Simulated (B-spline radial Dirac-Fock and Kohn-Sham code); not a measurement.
**M5 edges in EELS at 200 kV and 5 mrad, Pd to Po**

These are calculated numbers from a B-spline atomic structure program; the model is the first Born approximation with generalised oscillator strengths from a Dirac-Hartree-Slater potential (longitudinal and transverse terms; continuum final states only, so no white lines or fine structure). Partial cross sections in barn for windows above the edge. Edges are tabulated values, any marked * orbital energies of the model.

| Z | element | edge (eV) | Δ = 50 eV | Δ = 100 eV | Δ = 200 eV |
| --- | --- | --- | --- | --- | --- |
| 46 | Pd | 335.2 | 1420 | 5520 | 10900 |
| 47 | Ag | 368.3 | 1390 | 4990 | 9590 |
| 48 | Cd | 405.2 | 1410 | 4550 | 8460 |
| 49 | In | 443.9 | 1580 | 4270 | 7550 |
| 50 | Sn | 484.9 | 1730 | 4010 | 6760 |
| 55 | Cs | 726.6 | 1720 | 2530 | 3630 |
| 60 | Nd | 980.4 | 361 | 717 | 1240 |
| 62 | Sm | 1083.4 | 255 | 524 | 927 |
| 63 | Eu | 1127.5 | 217 | 454 | 812 |
| 64 | Gd | 1189.6 | 168 | 366 | 671 |
| 67 | Ho | 1351.0 | 113 | 252 | 470 |
| 75 | Re | 1883.0 | 24.6 | 67.0 | 141 |
| 78 | Pt | 2122.0 | 13.0 | 39.9 | 88.5 |
| 81 | Tl | 2389.0 | 10.7 | 28.8 | 60.5 |
| 82 | Pb | 2484.0 | 11.0 | 26.9 | 54.3 |
| 83 | Bi | 2580.0 | 11.3 | 25.2 | 49.0 |
| 84 | Po | 2683.0 | 11.4 | 23.5 | 44.1 |
